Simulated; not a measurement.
Results of a calculation; reference values are marked as such.
Pa4+, 87 electrons, occupied as [Rn] 5f1 (the NIST ground configuration). Code: a radial shooting solver on a logarithmic mesh with Libxc functionals. Model: scalar-relativistic Kohn-Sham, SOGGA, spin-unpolarised, spherical densities, finite nucleus; Fermi nuclear charge, rms radius 5.6995 fm.

Normalised radial functions P(r) = r R(r), r in bohr:

| r | 4f | 5p |
|---|---|---|
| 0.0007431 | 0.0000 | 0.0031 |
| 0.0009912 | 0.0000 | 0.0050 |
| 0.001333 | 0.0000 | 0.0080 |
| 0.001777 | 0.0000 | 0.0126 |
| 0.00239 | 0.0000 | 0.0202 |
| 0.003187 | 0.0000 | 0.0317 |
| 0.004285 | 0.0000 | 0.0501 |
| 0.005715 | 0.0000 | 0.0770 |
| 0.007684 | 0.0001 | 0.1175 |
| 0.01025 | 0.0004 | 0.1721 |
| 0.01378 | 0.0011 | 0.2438 |
| 0.01838 | 0.0030 | 0.3211 |
| 0.02471 | 0.0084 | 0.3854 |
| 0.03322 | 0.0225 | 0.3899 |
| 0.04431 | 0.0557 | 0.2810 |
| 0.05957 | 0.1322 | 0.0184 |
| 0.07945 | 0.2828 | -0.3239 |
| 0.1068 | 0.5563 | -0.5489 |
| 0.1425 | 0.9468 | -0.3749 |
| 0.1915 | 1.3970 | 0.2322 |
| 0.2555 | 1.7002 | 0.7572 |
| 0.3435 | 1.6724 | 0.5486 |
| 0.4581 | 1.2906 | -0.3887 |
| 0.6159 | 0.7391 | -1.2523 |
| 0.8215 | 0.3053 | -1.2909 |
| 1.104 | 0.0796 | -0.7322 |
| 1.485 | 0.0120 | -0.2370 |
| 1.981 | 0.0010 | -0.0434 |
| 2.663 | 0.0000 | -0.0035 |
| 3.552 | 0.0000 | -0.0001 |
| 4.775 | 0.0000 | 0.0000 |

4f: eigenvalue -387.22 eV, 0 radial nodes, <r> = 0.362 bohr, 90 % of the charge inside 0.562 bohr. 5p: eigenvalue -234.77 eV, 3 radial nodes at r = 0.0606, 0.173, 0.412 bohr, <r> = 0.767 bohr, 90 % of the charge inside 1.09 bohr.

The run behind this took 0.17 s on one thread (processor not recorded).
